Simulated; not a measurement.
Species: Pb III. Configuration: [Xe] 4f14 5d9 6s2 6d1 (not the ground configuration). All-electron calculation, Dirac Kohn-Sham, PBEsol, spin-unpolarised, spherical densities, finite nucleus; open shells fill j = l - 1/2 first; Fermi nuclear charge, rms radius 5.5012 fm. Program: a radial shooting solver on a logarithmic mesh with Libxc functionals.

Spin-orbit splittings of the eigenvalues, e(l+1/2) - e(l-1/2), with zeta = 2 splitting/(2l+1) and mean radii in bohr:

shell	occ.	splitting (eV)	zeta (eV)	<r> j=l-1/2	<r> j=l+1/2
2p	6	2188	1459	0.05489	0.06380
3p	6	488.1	325.4	0.1645	0.1807
3d	10	103.9	41.57	0.1570	0.1619
4p	6	119.6	79.73	0.3854	0.4200
4d	10	22.33	8.932	0.4246	0.4357
4f	14	5.036	1.439	0.4506	0.4569
5p	6	22.66	15.11	0.9089	0.9984
5d	9	2.766	1.106	1.236	1.276
6d	1	0.2203	0.08812	4.015	4.105

The run behind this took 0.24 s (wall time) on one thread (processor not recorded).
